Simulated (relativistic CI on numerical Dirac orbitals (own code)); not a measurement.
# Es¹⁷⁺: computed level list

Calculated at this level of theory: Dirac-Coulomb-Breit CI, orbitals from a KLI potential per configuration, model QED (radiative potential, 1s self-energy scaled to tabulated hydrogen-like ionisation energies), unscaled Slater integrals (own radial code, finite nucleus).

CI space (outside the closed core [Xe] 4f14): 5d¹⁰5f²6s², 5d¹⁰5f6s²6p, 5d¹⁰5f⁴, 5d¹⁰5f²6s6p, 5d¹⁰5f³6s, 5d¹⁰5f6s6p², 5d¹⁰5f³6p, 5d¹⁰5f²6s6d, 5d¹⁰6s²6p6d, 5d¹⁰5f6s²5g, 5d¹⁰5f6s²6d, 5d⁹5f³6s², 5d¹⁰6s²6p², 5d¹⁰6s6p³, 5d¹⁰6s6p²6d, 5d¹⁰5f²6p², 5d¹⁰5f6p³, 5d¹⁰5f5g6p², 5d¹⁰5f6p²6d, 5d¹⁰6s²6d², 5d¹⁰6s6p6d², 5d¹⁰6s6d³, 5d¹⁰5f6s6p6d, 5d¹⁰5f6p6d², 5d¹⁰6s5g6p6d. Double excitations out of closed p, d and f shells are left out; levels of such configurations are missing from the list, as are those of other unlisted configurations, and high levels can miss mixing partners. Some configurations lack a partner that the ground configuration has and come out too high, among them 5d⁹5f³6s².

The lowest level is 5d¹⁰5f²6s² ³H4, with 82 % of that term; Hund's rules for 5d¹⁰5f²6s² give ³H with J = 4, in agreement.

```
No.  Configuration  Term  J  E (cm⁻¹)   %  Next component (%)  Lifetime (s)
  1     5d¹⁰5f²6s²    ³H  4       0.0  82               15 ¹G              
  2     5d¹⁰5f²6s²    ³F  2    8204.7  69               17 ¹D      7.95e+03
  3     5d¹⁰5f²6s²    ³H  5   20278.0  99     1 5d¹⁰5f²6p² ³H      5.48e-03
  4    5d¹⁰5f6s²6p    ³G  3   20363.6  64               17 ¹F              
  5     5d¹⁰5f²6s²    ¹G  4   24005.2  42               33 ³F      1.66e-02
  6     5d¹⁰5f²6s²    ³F  3   27039.1  84    7 5d¹⁰5f6s²6p ³G      8.61e-03
  7    5d¹⁰5f6s²6p    ³F  2   33537.1  39               23 ¹D              
  8     5d¹⁰5f²6s²    ³H  6   35797.6  85               14 ¹I      1.39e-02
  9     5d¹⁰5f²6s²    ³P  0   37028.5  67               14 ¹S      1.81e+00
 10     5d¹⁰5f²6s²    ¹D  2   46015.3  42               42 ³P      5.45e-03
 11     5d¹⁰5f²6s²    ³F  4   48532.9  64               23 ¹G      4.04e-03
 12    5d¹⁰5f6s²6p    ³D  3   49195.4  47               31 ³F      1.54e-02
 13     5d¹⁰5f²6s²    ³P  1   53142.2  99     1 5d¹⁰5f²6p² ³P      1.25e-02
 14    5d¹⁰5f6s²6p    ³G  4   56522.4  35               23 ³F      1.89e-03
 15     5d¹⁰5f²6s²    ¹I  6   57671.2  85               14 ³H      4.92e-03
 16     5d¹⁰6s²6p²    ³P  0   66939.7  53    24 5d¹⁰5f²6s² ³P              
 17     5d¹⁰5f²6s²    ³P  2   70234.5  56               39 ¹D      3.10e-03
 18     5d¹⁰5f²6s²    ¹S  0  111646.0  84                8 ³P      1.02e-03
 19      5d¹⁰5f³6s   ⁵I°  4  192570.0  74              15 ³H°      2.12e-08
 20      5d¹⁰5f³6s   ⁵I°  5  200828.6  72              13 ³H°      2.11e-08
 21    5d¹⁰5f²6s6p   ⁵I°  4  205385.2  52              22 ³H°      3.10e-09
 22    5d¹⁰5f²6s6p   ⁵G°  2  210847.3  22    13 5d¹⁰5f³6s ⁵F°      1.41e-08
 23      5d¹⁰5f³6s   ⁵F°  1  211370.6  52              27 ³D°      3.42e-09
 24      5d¹⁰5f³6s   ⁵I°  6  213238.8  88               5 ³H°      6.48e-08
 25    5d¹⁰5f²6s6p   ⁵G°  2  216052.7  19    18 5d¹⁰5f³6s ⁵G°      2.04e-09
 26    5d¹⁰5f²6s6p   ⁵I°  5  221445.0  48              16 ³H°      6.68e-10
 27      5d¹⁰5f³6s   ³G°  5  222091.8  19              18 ⁵I°      1.44e-08
 28    5d¹⁰5f²6s6p   ⁵G°  3  223392.6  26    20 5d¹⁰5f³6s ⁵G°      2.41e-09
 29      5d¹⁰5f³6s   ⁵S°  2  223893.3  39              26 ⁵F°      1.23e-08
 30      5d¹⁰5f³6s   ⁵I°  7  224108.1  87               8 ³K°      2.19e-07
 31      5d¹⁰5f³6s   ³G°  4  224895.1  23              17 ³H°      8.81e-09
 32      5d¹⁰5f³6s   ⁵F°  3  225420.0  44              20 ⁵G°      2.69e-09
 33      5d¹⁰5f³6s   ⁵G°  2  229990.8  54  17 5d¹⁰5f²6s6p ⁵G°      5.90e-09
 34      5d¹⁰5f³6s   ³I°  5  231165.7  32              15 ⁵F°      2.69e-09
 35    5d¹⁰5f²6s6p   ⁵H°  3  231251.5  45              36 ³G°      4.24e-10
 36    5d¹⁰5f²6s6p   ⁵H°  4  233285.1  20              20 ³G°      6.30e-10
 37      5d¹⁰5f³6s   ⁵I°  8  233802.7  78              20 ³K°      3.15e-02
 38      5d¹⁰5f³6s   ⁵F°  4  235245.9  30              19 ³H°      1.18e-09
 39      5d¹⁰5f³6s   ³I°  5  235375.4  25  14 5d¹⁰5f²6s6p ⁵G°      1.27e-09
 40      5d¹⁰5f³6s   ⁵F°  1  236279.4  37              16 ³P°      1.74e-09
 41      5d¹⁰5f³6s   ³K°  6  236770.4  28              23 ³I°      5.34e-09
 42      5d¹⁰5f³6s   ⁵F°  2  236827.7  22              14 ⁵S°      1.39e-09
 43      5d¹⁰5f³6s   ⁵G°  4  238137.0  27  15 5d¹⁰5f²6s6p ³F°      3.21e-09
 44      5d¹⁰5f³6s   ⁵G°  3  238511.4  37  22 5d¹⁰5f²6s6p ⁵G°      1.43e-09
 45      5d¹⁰5f³6s   ⁵G°  4  240091.4  28              14 ⁵F°      3.39e-09
 46      5d¹⁰5f³6s   ³G°  3  240711.7  39              12 ⁵F°      2.09e-09
 47    5d¹⁰5f²6s6p   ⁵I°  6  240922.9  38              28 ⁵H°      8.25e-10
 48      5d¹⁰5f³6s   ³K°  6  242449.6  33              15 ⁵G°      5.13e-09
 49      5d¹⁰5f³6s   ⁵F°  5  242809.4  34              20 ³H°      2.35e-09
 50    5d¹⁰5f²6s6p   ⁵F°  1  242855.3  22              19 ³D°      7.73e-10
 51    5d¹⁰5f²6s6p   ⁵D°  3  242998.0  17              15 ³D°      6.78e-10
 52    5d¹⁰5f²6s6p   ⁵F°  2  246190.6  20              19 ³D°      7.39e-10
 53      5d¹⁰5f³6s   ³D°  3  246304.3  22              18 ³G°      2.58e-09
 54      5d¹⁰5f³6s   ³P°  0  246975.9  51              42 ⁵D°      3.06e-07
 55      5d¹⁰5f³6s   ⁵D°  2  247603.3  28              23 ³D°      3.75e-09
 56      5d¹⁰5f³6s   ³K°  7  247835.9  65              11 ³I°      1.64e-08
 57    5d¹⁰5f²6s6p   ⁵D°  0  247876.7  56    21 5d¹⁰5f³6s ⁵D°      1.31e-08
 58      5d¹⁰5f³6s   ⁵D°  1  249229.1  53  10 5d¹⁰5f²6s6p ⁵D°      2.10e-09
 59      5d¹⁰5f³6s   ³I°  5  251249.5  28              20 ⁵F°      1.25e-09
 60      5d¹⁰5f³6s   ³I°  6  251515.4  58              13 ³K°      4.60e-08
 61    5d¹⁰5f6s²6p    ³F  3  252138.2  42               30 ¹F      3.20e-06
 62      5d¹⁰5f³6s   ⁵G°  5  252898.5  53              29 ³H°      4.62e-09
 63      5d¹⁰5f³6s   ¹K°  7  253047.1  43              29 ³I°      1.57e-08
 64      5d¹⁰5f³6s   ³G°  4  254153.5  23              18 ⁵G°      1.41e-09
 65      5d¹⁰5f³6s   ³F°  2  254332.7  32              18 ³D°      1.11e-08
 66    5d¹⁰5f²6s6p   ³H°  4  256377.6  22              17 ⁵D°      1.05e-09
 67      5d¹⁰5f³6s   ³D°  3  257081.1  21              18 ³G°      9.61e-10
 68      5d¹⁰5f³6s   ³F°  4  257138.1  16              15 ³H°      8.74e-10
 69      5d¹⁰5f³6s   ⁵D°  2  257247.4  26  13 5d¹⁰5f²6s6p ³D°      1.58e-09
 70      5d¹⁰5f³6s   ³P°  1  257360.8  25  23 5d¹⁰5f²6s6p ⁵D°      1.64e-09
```

Energies count from the lowest computed level; ° marks odd parity; lifetimes are radiative, by E1, M1, E2, M2, E3 decay to levels of this space only; some are left blank where a channel outside the calculation adds to the decay or the decay crosses a small, uncertain gap.

The mean weight of the leading LS term, summed over parents, in these 70 levels is 46 %, and that of the leading jj configuration (from the same eigenvectors) 62 %, so jj coupling describes them better and the LS labels are nominal.

At this charge transitions that keep the count of f electrons are usually good to a few per cent. Terms inside the open d or f shell come out 10 to 20 % too wide with unscaled integrals. Levels that differ in their count of f electrons can be misplaced by several ten thousand cm⁻¹, since the correlation energy of f electrons is missing or only estimated; rates across such gaps can be off by orders of magnitude.

Landé's interval rule says that E(J) − E(J−1) = AJ with one A. For the ground term the intervals give A = 4055.6, 2586.6 cm⁻¹ for J = 5, 6; the multiplet is regular.

LS names give the leading component of a level, which can be under half, so a name can repeat, a term be missing and a line seem to break the LS rules.

The run behind this needed 6.4 s on one thread of Arm Neoverse N1. The host was shared with other jobs.
